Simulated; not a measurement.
Results of a calculation; reference values are marked as such.
All-electron atom: Bi2+ in [Xe] 4f14 5d9.75 6s2 6p1.25 (fractional occupations, a model configuration).

Level of theory: scalar-relativistic Kohn-Sham, SCAN, spin-polarised, spherical densities, finite nucleus; open shells are filled with parallel spins first (spin-orbit coupling, left out, can overturn this in heavy ions); meta-GGA in the generalised Kohn-Sham scheme; Fermi nuclear charge, rms radius 5.5211 fm (a radial shooting solver on a logarithmic mesh with Libxc functionals).

Energy parts (hartree):
| part | energy |
|---|---|
| total | -21526.4832 |
| kinetic | 24399.9912 |
| electron-nucleus | -53736.7187 |
| Hartree | 8205.7240 |
| exchange-correlation | -395.4797 |

Orbitals (lengths in bohr, moments of r in powers of bohr; r(max) is where P^2 peaks; r(90%) holds 90 % of the orbital's charge):
| orbital | occ. | eigenvalue (hartree) | <r> | <r^4> | r(max) | r(90%) |
|---|---|---|---|---|---|---|
| 1s up | 1 | -3334.760 | 0.01579 | 3.333e-07 | 0.009660 | 0.0290 |
| 1s down | 1 | -3334.759 | 0.01579 | 3.333e-07 | 0.009660 | 0.0290 |
| 2s up | 1 | -600.9019 | 0.06646 | 0.00004777 | 0.05615 | 0.103 |
| 2s down | 1 | -600.9007 | 0.06646 | 0.00004777 | 0.05615 | 0.103 |
| 2p up | 3 | -514.1293 | 0.06054 | 0.00004001 | 0.04691 | 0.0988 |
| 2p down | 3 | -514.1278 | 0.06054 | 0.00004001 | 0.04691 | 0.0988 |
| 3s up | 1 | -146.0988 | 0.1714 | 0.001706 | 0.1583 | 0.252 |
| 3s down | 1 | -146.0979 | 0.1714 | 0.001706 | 0.1583 | 0.252 |
| 3p up | 3 | -121.1753 | 0.1737 | 0.001919 | 0.1587 | 0.260 |
| 3p down | 3 | -121.1742 | 0.1737 | 0.001919 | 0.1587 | 0.260 |
| 3d up | 5 | -96.04977 | 0.1576 | 0.001479 | 0.1296 | 0.244 |
| 3d down | 5 | -96.04828 | 0.1576 | 0.001479 | 0.1296 | 0.244 |
| 4s up | 1 | -34.33882 | 0.3769 | 0.03689 | 0.3559 | 0.539 |
| 4s down | 1 | -34.33672 | 0.3769 | 0.03689 | 0.3559 | 0.539 |
| 4p up | 3 | -26.13610 | 0.4021 | 0.04964 | 0.3757 | 0.582 |
| 4p down | 3 | -26.13427 | 0.4021 | 0.04963 | 0.3757 | 0.582 |
| 4d up | 5 | -16.71319 | 0.4224 | 0.06646 | 0.3814 | 0.628 |
| 4d down | 5 | -16.71085 | 0.4223 | 0.06643 | 0.3814 | 0.628 |
| 5s up | 1 | -6.61081 | 0.8322 | 0.8596 | 0.7707 | 1.18 |
| 5s down | 1 | -6.60156 | 0.8325 | 0.8608 | 0.7704 | 1.18 |
| 4f up | 7 | -6.37942 | 0.4411 | 0.1042 | 0.3425 | 0.698 |
| 4f down | 7 | -6.37622 | 0.4409 | 0.1040 | 0.3425 | 0.697 |
| 5p up | 3 | -4.30938 | 0.9465 | 1.503 | 0.8608 | 1.36 |
| 5p down | 3 | -4.30041 | 0.9464 | 1.502 | 0.8611 | 1.36 |
| 5d up | 5 | -1.71255 | 1.221 | 4.900 | 1.025 | 1.83 |
| 5d down | 4.75 | -1.69695 | 1.216 | 4.807 | 1.025 | 1.82 |
| 6s up | 1 | -1.17746 | 2.063 | 33.41 | 1.827 | 2.97 |
| 6s down | 1 | -1.14911 | 2.043 | 31.82 | 1.821 | 2.93 |
| 6p up | 1.25 | -0.74436 | 2.581 | 82.96 | 2.277 | 3.73 |

The highest occupied level is 6p up at -20.255 eV. The electron density at the nucleus is 3.212e+06 e/bohr^3 (large components only). Summed over all electrons, <r^2> = 50.41 bohr^2, which gives a Langevin (diamagnetic) susceptibility term of -39.9 x 10^-6 cm^3/mol.

Empty levels of this run are not shown, since the potential may be unsettled where no density lies.

The calculation behind this took 0.27 s on one thread (processor not recorded).
